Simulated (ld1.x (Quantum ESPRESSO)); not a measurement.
# Scattering properties, PAW potential for titanium

```
Element                 : titanium
Generator               : ld1.x (Quantum ESPRESSO) 7.5
Type                    : PAW
Functional              : BLYP
Relativity              : scalar-relativistic
Frozen core             : [Ar]
Valence charge          : 4
Reference configuration : 3d2 4s1.5 4p0.5
Partial waves           : 4s (bound): rcut 2.55, rcutus 3.25 bohr; 4s channel at 1.6 Ry: rcut 2.55, rcutus 3.25 bohr; 4p (bound): rcut 3.25, rcutus 4.15 bohr; 4p channel at 0.4 Ry: rcut 3.25, rcutus 4.15 bohr; 3d (bound): rcut 1.70, rcutus 2.20 bohr; 3d channel at 0.1 Ry: rcut 1.70, rcutus 2.20 bohr
Local potential         : all-electron potential smoothed inside 1.65 bohr (lloc = -1)
Core correction         : Bessel-smoothed model core, default radius (core density twice the valence density)
Augmentation charge     : BESSEL, radius 1.50 bohr
```

The phase is arctan(r·u′/u) with u = r·R(r), unwrapped; energies in Ry, scanned from -2 to 5 Ry. A pole is an energy at which the radial function vanishes at the test radius. The pseudo phase is shifted by a multiple of π to meet the all-electron one at the reference energy, and phase errors are pseudo minus all-electron; the curves can meet again beyond the range given. Levels narrower than the energy grid can be missing from the lists of poles.

```tsv
channel	radius (bohr)	reference energy (Ry)	poles, all-electron	poles, pseudo	unbroken range about the reference energy with phases within 0.05 rad	phase error 1 Ry above the reference energy (rad)
s	4.49	-0.35	-0.09, 2.31	-0.09, 2.32	below 3.7	+0.003
p	4.49	-0.12	0.36, 2.83	0.36, 1.83, 3.34	below 1.1	-0.004
d	4.49	-0.35	-0.33, 1.19, 3.70	-0.33, 1.19, 3.76	below 2.2	+0.000
```

Note: ghost state, extra bound levels that the all-electron valence spectrum of the same l lacks: s at -31.7 eV. A true bound ghost makes a file unfit for plane-wave use.

Phases in the d channel:

| E (Ry) | all-electron | pseudo |
| --- | --- | --- |
| -2.00 | 1.413 | 1.413 |
| -1.76 | 1.403 | 1.403 |
| -1.52 | 1.390 | 1.390 |
| -1.28 | 1.374 | 1.374 |
| -1.04 | 1.351 | 1.351 |
| -0.80 | 1.318 | 1.318 |
| -0.56 | 1.249 | 1.249 |
| -0.32 | -1.631 | -1.631 |
| -0.08 | -1.941 | -1.941 |
| 0.16 | -2.220 | -2.220 |
| 0.40 | -3.288 | -3.288 |
| 0.64 | -4.317 | -4.317 |
| 0.88 | -4.576 | -4.576 |
| 1.12 | -4.688 | -4.688 |
| 1.36 | -4.764 | -4.764 |
| 1.60 | -4.838 | -4.837 |
| 1.84 | -4.942 | -4.939 |
| 2.08 | -5.190 | -5.175 |
| 2.32 | -6.404 | -6.306 |
| 2.56 | -7.447 | -7.422 |
| 2.80 | -7.660 | -7.649 |
| 3.04 | -7.746 | -7.739 |
| 3.28 | -7.796 | -7.790 |
| 3.52 | -7.832 | -7.825 |
| 3.76 | -7.861 | -7.854 |
| 4.00 | -7.888 | -7.880 |
| 4.24 | -7.918 | -7.906 |
| 4.48 | -7.954 | -7.936 |
| 4.72 | -8.008 | -7.975 |
| 4.96 | -8.109 | -8.037 |

The run behind this took 1.5 s of wall time on one thread (processor not recorded).
